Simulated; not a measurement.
Input:

Input:
```yaml
crystal:
  periodic: [false, false, false]
  atoms:
    - {symbol: Ga, position_ang: [0.00000000, 0.00000000, 0.00000000]}
    - {symbol: Cl, position_ang: [-0.00000000, -0.00000000, -2.03809334]}
    - {symbol: Cl, position_ang: [0.00000000, 0.00000000, 2.03809334]}
basis:
  gaussian:
    orbitals: STO-3G
total_charge: 1
magnetization: {spin_polarized: false}
correlation: {method: fci, electrons: outside_noble_gas}
```

Problem. What final total energy does it print?

Solution. -2809.98506 Eh (FCI/STO-3G). The basis has 36 functions.

It need not be the lowest isomer of its formula.
